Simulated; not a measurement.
Several starts with the same atoms were relaxed. H6O3Si2, drawn as O[SiH2]O[SiH2]O. Multiplicity 1 throughout.

Start A:

```xyz
11

O     -3.0550    -0.4271    -0.0024
Si    -1.5458     0.4651    -0.0411
O     -0.0326     1.1728    -0.0187
Si     1.5343     0.4860    -0.0119
O      2.9277    -0.4673    -0.0048
H     -2.9756    -1.4364    -0.0167
H     -0.7236    -0.8430     0.0145
H     -2.1821     1.6229    -0.0232
H      2.2673     1.6861     0.0484
H      0.8613    -0.8099    -0.0211
H      2.9241    -1.4492     0.0769
```
Charge 0, spin multiplicity 1.

The numbers are results of PBE0/def2-TZVP, restricted, not measurements.

```
                                                                                     start  first stationary point  final structure  point group; torsions O1-Si2-O3-Si4, Si2-O3-Si4-O5, H6-O1-Si2-O3 (°)  ΔE (kcal/mol)
-  ---------------------------------------------------------------------------------------  ----------------------  ---------------  --------------------------------------------------------------------  -------------
A                                                     flat 2D drawing with 0.05 A of noise       very flat minimum       same bonds                                                     C2; 119, 115, -71            0.8
B    torsions set: O1-Si2-O3-Si4 = 120 deg, Si2-O3-Si4-O5 = -120 deg, H6-O1-Si2-O3 = 0 deg       very flat minimum       same bonds                                                      C1; -18, -42, 66            0.1
C     torsions set: O1-Si2-O3-Si4 = 0 deg, Si2-O3-Si4-O5 = 60 deg, H6-O1-Si2-O3 = -120 deg                 minimum       same bonds                                                      C1; -37, 49, -74            0.0
D  torsions set: O1-Si2-O3-Si4 = -120 deg, Si2-O3-Si4-O5 = 180 deg, H6-O1-Si2-O3 = -60 deg                 minimum       same bonds                                                      C1; -37, 49, -74            0.0
E                                                      force-field geometry of the drawing                 minimum       same bonds                                                     C2; -50, -49, -72            0.2
F         torsions set: O1-Si2-O3-Si4 = 0 deg, Si2-O3-Si4-O5 = 0 deg, H6-O1-Si2-O3 = 0 deg                 minimum       same bonds                                                      C1; 49, -37, -70            0.0
G    torsions set: O1-Si2-O3-Si4 = 120 deg, Si2-O3-Si4-O5 = 0 deg, H6-O1-Si2-O3 = -120 deg                 minimum       same bonds                                                    C2; -101, -99, -70            0.2
```

ΔE is the electronic energy of the final structure above the lowest one found. Bonds are judged by distance (1.2 times the sum of covalent radii, 1.32 for bridging hydrogen, 1.5 where pieces are held stiffly; atoms across a flat four-ring of two O, N, S or halogen bridges, and doubly bridged s-block atoms, are not joined). A few starts can't show that the lowest structure is among them.
